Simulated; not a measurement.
Reaction (isomerisation): `C[SiH](Cl)CN` → `CN[SiH2]CCl`

Computed with an electronic-structure code on PBE0-D4/def2-TZVP structures; ΔE is electronic, products minus reactants. CCSD(T)/CBS adds triple-zeta CCSD(T) − MP2 to the extrapolated MP2 energy (def2 sets, frozen cores). DFT in def2-TZVPP. B3LYP here is the variant with VWN-RPA as its local correlation; programs differ in this. Each species was taken in one conformer, which may not be the lowest.

Is it downhill or uphill in electronic energy at CCSD(T)/CBS, and by how much? (Best estimate.)

The calculation gave: Uphill: ΔE = +120.6 kJ/mol.

What do these levels give: PBE0-D4, ωB97X-V, PBE, r2SCAN, PBE0, B3LYP, HF/def2-TZVPP, MP2/def2-TZVPP, SCS-MP2/def2-TZVPP, CCSD(T)/def2-TZVPP, HF/CBS(def2), CCSD/CBS(def2)? (Estimate.)

Computed: PBE0-D4 123.8, ωB97X-V 119.3, PBE 121.1, r2SCAN 125.1, PBE0 123.7, B3LYP 115.3, HF/def2-TZVPP 112.9, MP2/def2-TZVPP 123.6, SCS-MP2/def2-TZVPP 116.4, CCSD(T)/def2-TZVPP 118.7, HF/CBS(def2) 112.2, CCSD/CBS(def2) 120.6 kJ/mol.

Largest T1 diagnostic among the species: 0.010.

In def2-TZVPP, CCSD(T) changes the Hartree–Fock value by +5.8 kJ/mol (the triples alone add +0.1 kJ/mol) and MP2 changes it by +10.7 kJ/mol.

Wall-clock times of runs on species here (13 atoms): PBE0-D4/def2-TZVPP single point (2 runs), 3.3 to 4 s each; CCSD(T)/def2-TZVPP single point (2 runs), 3.6 to 4.4 min each. They ran on 4 threads of Arm Neoverse V1 or Arm Neoverse V2. The hosts were shared, and the program was a development build.
